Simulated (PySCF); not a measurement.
H3O3P. Atoms are numbered in the order given.

```xyz
7

P      0.0000     0.0000    -0.4897
O      1.1551     0.8556     0.3254
O     -1.3185     0.5726     0.3254
O      0.1634    -1.4282     0.3254
H      1.3766     1.6661    -0.1547
H     -2.1312     0.3591    -0.1547
H      0.7546    -2.0252    -0.1547
```
Charge 0, spin multiplicity 1.

Geometry: B3LYP-D3(BJ)/def2-SVP. The values are those of a single conformer.

Calculation: PBE/def2-TZVPD (PySCF).

Mulliken values depend strongly on the basis, most of all with diffuse functions as here. Atomic charges (e):

```json
[
 {"atom": "P1", "meta-Löwdin": "(withheld)", "Mulliken": "0.22", "IAO": "1.11"},
 {"atom": "O2", "meta-Löwdin": "(withheld)", "Mulliken": "-0.36", "IAO": "-0.74"},
 {"atom": "O3", "meta-Löwdin": "(withheld)", "Mulliken": "-0.36", "IAO": "-0.74"},
 {"atom": "O4", "meta-Löwdin": "(withheld)", "Mulliken": "-0.36", "IAO": "-0.74"},
 {"atom": "H5", "meta-Löwdin": "(withheld)", "Mulliken": "0.28", "IAO": "0.37"},
 {"atom": "H6", "meta-Löwdin": "(withheld)", "Mulliken": "0.28", "IAO": "0.37"},
 {"atom": "H7", "meta-Löwdin": "(withheld)", "Mulliken": "0.28", "IAO": "0.37"}
]
```

Problem. What belongs in the gaps? (Estimate from the structure and the level; the computed values follow.)

Solution. 
- P1, meta-Löwdin: 0.98
- O2, meta-Löwdin: -0.67
- O3, meta-Löwdin: -0.67
- O4, meta-Löwdin: -0.67
- H5, meta-Löwdin: 0.35
- H6, meta-Löwdin: 0.35
- H7, meta-Löwdin: 0.35
